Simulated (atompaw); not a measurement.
# Building the PAW (atompaw) potential for Ga (LDA (PW92), scalar-relativistic).

```
Element                 : Ga
Generator               : atompaw 4.2.0.5
Type                    : PAW
Functional              : LDA (PW92)
Relativity              : scalar-relativistic
Frozen core             : [Ar] 3d10
Valence charge          : 3
Reference configuration : 4s2 4p0.5 (charge +0.5)
Partial waves           : 4s (bound): rc 1.65 bohr; 4s channel at 0.15 Ry: rc 1.65 bohr; 4p (bound): rc 2.35 bohr; 4p channel at 0.4 Ry: rc 2.35 bohr; 4d channel at 0.05 Ry: rc 2.35 bohr
Local potential         : bessel scheme, radius 2.35 bohr
Core correction         : smooth core density matched at 1.70 bohr
Augmentation charge     : besselshape compensation charge, radius 2.20 bohr; PAW radius 2.35 bohr; waves and projectors: custom polynom2 7 10 vanderbiltortho
```

All-electron outer shells of the reference configuration (LDA (PW92), scalar-relativistic, ld1.x):

```
shell  level (eV)  outermost node (bohr)  outermost maximum (bohr)
   4s      -12.70                   0.81                      1.87
   4p       -5.82                   0.87                      2.41
```

Calculated quality:

```
Cutoffs needed                                           : 15 Ry and 18 Ry (the cutoffs (Ry, on a coarse ladder) from which the occupation-weighted sum of valence levels, in a spherical-Bessel basis at the reference potential, stays within 10 and 1 mRy of its value at 400 Ry)
Ghost test                                               : no extra level below or beside the all-electron valence levels (s, p, d, f tested) (spherical-Bessel basis up to 400 Ry, 20 bohr box)
Lowest eigenvalue of the overlap operator                : 0.21 (s channel)
Overlap eigenvalues printed by atompaw (projector basis) : 0.0757, 0.571, 8.55, 95.1, 685
Share of each valence orbital outside the PAW sphere     : 4s 40 %, 4p 67 %
```

Generation and tests took about 2.6 s on one core of a shared server CPU.
